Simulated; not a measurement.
Values are calculated unless marked as measured or tabulated.
The bohrium ion Bh2+, 105 electrons, occupied as [Rn] 5f14 6d4 7s1. Level of theory: scalar-relativistic Kohn-Sham, r2SCAN, spin-polarised, spherical densities, finite nucleus; open shells are filled with parallel spins first (spin-orbit coupling, left out, can overturn this in heavy ions); meta-GGA in the generalised Kohn-Sham scheme; Fermi nuclear charge, rms radius 5.97 fm (estimated from 0.836 A^(1/3) + 0.57 fm) (a radial shooting solver on a logarithmic mesh with Libxc functionals).

Normalised radial functions P(r) = r R(r), r in bohr:

r           7s up  7s down
0.001397   0.0559   0.0523
0.001908   0.0627   0.0587
0.002606   0.0678   0.0635
0.003561   0.0695   0.0650
0.004826   0.0652   0.0611
0.006593   0.0519   0.0485
0.009007   0.0265   0.0248
0.0123    -0.0112  -0.0105
0.01681   -0.0560  -0.0524
0.02297   -0.0923  -0.0864
0.03137   -0.0945  -0.0884
0.04252   -0.0413  -0.0387
0.05809    0.0603   0.0564
0.07936    0.1363   0.1276
0.1084     0.0818   0.0765
0.1481    -0.0978  -0.0916
0.2023    -0.1854  -0.1734
0.2764     0.0104   0.0101
0.3746     0.2509   0.2348
0.5118     0.1191   0.1099
0.6992    -0.2848  -0.2678
0.9553    -0.3607  -0.3310
1.305      0.0789   0.0910
1.783      0.6009   0.5734
2.436      0.7462   0.7166
3.301      0.5043   0.5289
4.51       0.1880   0.2361
6.161      0.0353   0.0592
8.417      0.0028   0.0071

7s up: eigenvalue -24.358 eV, 6 radial nodes at r = 0.0113, 0.0488, 0.126, 0.273, 0.562, 1.25 bohr, <r> = 2.52 bohr, 90 % of the charge inside 3.58 bohr. 7s down (empty): eigenvalue -19.075 eV, 6 radial nodes at r = 0.0113, 0.0487, 0.126, 0.273, 0.562, 1.24 bohr, <r> = 2.65 bohr, 90 % of the charge inside 3.82 bohr.

The run behind this took 0.32 s on one thread (processor not recorded).
